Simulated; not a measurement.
All-electron atom: Lr V in [Rn] 5f13 (the NIST ground configuration).

Method: Dirac Kohn-Sham, BLYP, spin-unpolarised, spherical densities, point nucleus; open shells fill j = l - 1/2 first; computed with a radial shooting solver on a logarithmic mesh with Libxc functionals.

Energy parts (eV):
total: -1028152.61
kinetic: 1367540.19
electron-nucleus: -2751497.90
Hartree: 372011.69
exchange-correlation: -16206.59

Orbitals (lengths in bohr, moments of r in powers of bohr):
| orbital | occ. | eigenvalue (eV) | <r^2> | <r> |
|---|---|---|---|---|
| 1s1/2 | 2 | -153903.7 | 0.0001856 | 0.01138 |
| 2s1/2 | 2 | -30099.85 | 0.002683 | 0.04689 |
| 2p1/2 | 2 | -29101.55 | 0.001798 | 0.03730 |
| 2p3/2 | 4 | -22253.78 | 0.002953 | 0.04918 |
| 3s1/2 | 2 | -7890.463 | 0.01752 | 0.1231 |
| 3p1/2 | 2 | -7442.084 | 0.01555 | 0.1149 |
| 3p3/2 | 4 | -5817.820 | 0.02157 | 0.1361 |
| 3d3/2 | 4 | -5151.410 | 0.01594 | 0.1165 |
| 3d5/2 | 6 | -4847.923 | 0.01750 | 0.1225 |
| 4s1/2 | 2 | -2168.362 | 0.07953 | 0.2651 |
| 4p1/2 | 2 | -1960.960 | 0.07830 | 0.2619 |
| 4p3/2 | 4 | -1514.154 | 0.1035 | 0.3018 |
| 4d3/2 | 4 | -1198.723 | 0.1000 | 0.2947 |
| 4d5/2 | 6 | -1121.132 | 0.1076 | 0.3059 |
| 4f5/2 | 6 | -705.4795 | 0.09572 | 0.2873 |
| 4f7/2 | 8 | -683.5480 | 0.09914 | 0.2926 |
| 5s1/2 | 2 | -541.1276 | 0.3200 | 0.5347 |
| 5p1/2 | 2 | -454.4103 | 0.3394 | 0.5495 |
| 5p3/2 | 4 | -335.4356 | 0.4491 | 0.6324 |
| 5d3/2 | 4 | -211.5111 | 0.5335 | 0.6854 |
| 5d5/2 | 6 | -194.1052 | 0.5772 | 0.7130 |
| 6s1/2 | 2 | -112.6991 | 1.497 | 1.158 |
| 6p1/2 | 2 | -85.7844 | 1.812 | 1.271 |
| 6p3/2 | 4 | -65.7860 | 2.568 | 1.514 |
| 5f5/2 | 6 | -55.8829 | 1.060 | 0.9421 |
| 5f7/2 | 7 | -53.0894 | 1.124 | 0.9691 |

The highest occupied level is 5f7/2 at -53.089 eV. The density falls to 0.001 e/bohr^3 at r = 3.11 bohr.

Timing: the run behind this needed 0.2 s on one thread (processor not recorded).
